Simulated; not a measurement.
The selenium ion Se19+, configuration [Ne] 3s2 3p3. Method: Dirac Kohn-Sham, BLYP, spin-unpolarised, spherical densities, finite nucleus; open shells fill j = l - 1/2 first; Fermi nuclear charge, rms radius 4.14 fm; computed with a radial shooting solver on a logarithmic mesh with Libxc functionals.

Radial electron density D(r) = 4 pi r^2 rho(r):

| r (bohr) | D(r) (e/bohr) |
|---|---|
| 0.001475 | 0.8289 |
| 0.00165 | 1.018 |
| 0.001845 | 1.247 |
| 0.002064 | 1.527 |
| 0.00229 | 1.839 |
| 0.002562 | 2.243 |
| 0.002865 | 2.730 |
| 0.003205 | 3.314 |
| 0.003585 | 4.011 |
| 0.004009 | 4.841 |
| 0.004485 | 5.823 |
| 0.004976 | 6.889 |
| 0.005566 | 8.222 |
| 0.006225 | 9.766 |
| 0.006963 | 11.54 |
| 0.007788 | 13.55 |
| 0.008711 | 15.82 |
| 0.009744 | 18.32 |
| 0.01081 | 20.85 |
| 0.01209 | 23.75 |
| 0.01353 | 26.78 |
| 0.01513 | 29.87 |
| 0.01692 | 32.90 |
| 0.01893 | 35.74 |
| 0.02117 | 38.25 |
| 0.02349 | 40.15 |
| 0.02628 | 41.59 |
| 0.02939 | 42.30 |
| 0.03287 | 42.22 |
| 0.03677 | 41.38 |
| 0.04113 | 39.92 |
| 0.046 | 38.08 |
| 0.05104 | 36.34 |
| 0.05709 | 34.85 |
| 0.06386 | 34.14 |
| 0.07142 | 34.54 |
| 0.07989 | 36.18 |
| 0.08936 | 38.92 |
| 0.09995 | 42.28 |
| 0.1109 | 45.30 |
| 0.124 | 47.60 |
| 0.1387 | 48.09 |
| 0.1552 | 46.21 |
| 0.1736 | 41.88 |
| 0.1942 | 35.67 |
| 0.2172 | 28.62 |
| 0.241 | 22.47 |
| 0.2695 | 17.35 |
| 0.3015 | 14.38 |
| 0.3372 | 13.42 |
| 0.3771 | 13.66 |
| 0.4218 | 13.97 |
| 0.4718 | 13.42 |
| 0.5236 | 11.83 |
| 0.5856 | 9.192 |
| 0.655 | 6.256 |
| 0.7326 | 3.688 |
| 0.8195 | 1.862 |
| 0.9166 | 0.7944 |
| 1.025 | 0.2828 |
| 1.138 | 0.09096 |
| 1.272 | 0.02178 |
| 1.423 | 0.004054 |
| 1.592 | 0.0005633 |

D(r) has 3 maxima, at r = 0.0308, 0.134, 0.422 bohr, and minima at 0.0649, 0.343 bohr, inside which lie 2.10, 10.56 electrons.

Timing: the calculation behind this needed 0.08 s on one thread (processor not recorded).
